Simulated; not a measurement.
Cost and result up the ladder for KC₄ (5 atoms). The state is a doublet with charge 0. Geometry: r2SCAN-D4/def2-SVP.

```xyz
5

K    -0.168   -1.886   -0.796
C    -0.112    0.890   -0.331
C     0.125    0.359    0.877
C    -0.261    1.076   -1.597
C     0.416   -0.438    1.846
```

The program on 2 threads of Arm Neoverse V2 on a shared host. Times are rough, and most runs start from the orbitals of an earlier one. PBE0-D4/def2-TZVPD serves as the yardstick here, not as an exact answer. Differences are given only for rows in sets of like size (and for xTB, whose basis is part of the method), since another set adds its own error. Binding counts from free atoms at the same level (K doublet, C triplet; other spins of the atoms weren't run), without zero-point energy or a counterpoise term.

The 6-31G sets use Cartesian d functions. B3LYP takes the VWN-RPA correlation. HSE06 is defined as in plane-wave codes, on full-range PBE exchange. Correlated methods freeze 9 core orbitals; core or outer-core shells of K are correlated, in sets that lack core-valence functions. The structure comes from a short search, and lower isomers may exist.

Run but left out: HF/STO-3G, MP2/def2-TZVP (⟨S²⟩ 1.04 to 1.15, where a pure state has 0.75).

Correlated methods converge slowly with the basis.

```
               level  functions  wall time  binding energy per atom (eV)  difference from PBE0-D4/def2-TZVPD (eV)                        remarks
            HF/6-31G         65      1.1 s                          2.74                                        –  spin-contaminated (⟨S²⟩ 1.02)
    PBE0-D4/def2-SVP         80      3.4 s                          4.74                                        –                              –
      B3LYP-D4/6-31G         65      4.1 s                          4.40                                        –                              –
     PBE-D4/def2-SVP         80      4.3 s                          4.96                                        –                              –
   RPA@PBE/def2-TZVP        157      6.5 s                          4.14                                    -0.56                              –
    PBE-D4/def2-TZVP        157      8.5 s                          4.92                                     0.22                              –
   PBE-D4/def2-TZVPD        184       10 s                          4.92                                     0.22                              –
    B2PLYP/def2-TZVP        157       10 s                          4.57                                    -0.13                              –
   PBE0-D4/def2-TZVP        157       11 s                          4.70                                     0.00                              –
  HSE06-D4/def2-TZVP        157       11 s                          4.70                                     0.00                              –
  PBE0-D4/def2-TZVPD        184       19 s                          4.70                                     0.00                              –
 r2SCAN-D4/def2-TZVP        157       20 s                          4.69                                    -0.01                              –
r2SCAN-D4/def2-TZVPD        184       33 s                          4.69                                    -0.01                              –
    B97M-V/def2-TZVP        157       38 s                          4.67                                    -0.03                              –
```
